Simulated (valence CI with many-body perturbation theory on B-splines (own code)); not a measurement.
## No LXXX: calculated level list

Level of theory: relativistic CI+MBPT: five valence electrons over a frozen Dirac-Fock core [Ar], a basis of 7 s, 7 p, 8 d, 6 f, 4 g, 1 h functions for each j, with the one-electron correlation potential Σ1, the two-electron term Σ2, the three-electron term Σ3, Breit, model QED; selected CI, second order for the rest, scaled by the run's own slope (own B-spline code, finite nucleus).

The last digits are not significant, and no measured levels were compared; by estimate large intervals hold to a few tenths of a per cent, small ones and those within an open d or f shell to about a per cent. The list stops below the first excitations out of the core. Only levels of the ground parity were solved; by the run's estimate the other parity begins above the list, which can be wrong where configurations are misplaced.

Levels 1 to 10 of 10, with energies above the lowest level, (3d3/2^4 3d5/2) J=5/2. "Leading %" is the weight of the configuration and term that name the level; weights of strongly mixed levels are sums over their largest components and can fall short, so below about 35 % the name and the second component can differ from the true leading terms, or belong to a minority configuration. In the jj column 3d3/2^4 stands for four electrons in 3d with j = 3/2.

| No. | Configuration | Term | J | E (Ry) | Leading % | g | Leading jj |
| --- | --- | --- | --- | --- | --- | --- | --- |
| 1 | 3d5 | 2D | 5/2 | 0.000 | 29 | 1.199 | 3d3/2^4 3d5/2 (100 %) |
| 2 | 3d5 | 6S | 5/2 | 22.330 | 27 | 1.292 | 3d3/2^3 3d5/2^2 (100 %) |
| 3 | 3d5 | 2H | 11/2 | 23.376 | 48 | 1.072 | 3d3/2^3 3d5/2^2 (100 %) |
| 4 | 3d5 | 4G | 7/2 | 23.429 | 29 | 1.150 | 3d3/2^3 3d5/2^2 (100 %) |
| 5 | 3d5 | 4D | 3/2 | 23.789 | 36 | 1.082 | 3d3/2^3 3d5/2^2 (100 %) |
| 6 | 3d5 | 2G | 9/2 | 24.181 | 39 | 1.110 | 3d3/2^3 3d5/2^2 (100 %) |
| 7 | 3d5 | 2D | 5/2 | 24.737 | 43 | 1.106 | 3d3/2^3 3d5/2^2 (100 %) |
| 8 | 3d5 | 2F | 7/2 | 25.162 | 39 | 1.043 | 3d3/2^3 3d5/2^2 (100 %) |
| 9 | 3d5 | 2S | 1/2 | 25.480 | 38 | 1.661 | 3d3/2^3 3d5/2^2 (99 %) |
| 10 | 3d5 | 2D | 3/2 | 27.518 | 68 | 0.803 | 3d3/2^3 3d5/2^2 (99 %) |

The ionisation energy to 3d4 3P_0 of the next ion comes out as 10662 eV (NIST: 10660 ± 140 eV (theoretical)). All 10 levels together are meant to be complete up to 28.547 Ry.

Run time: the run behind this needed 26 s of wall time on one thread of Arm Neoverse V2. The host was shared with other jobs, which can slow a run.
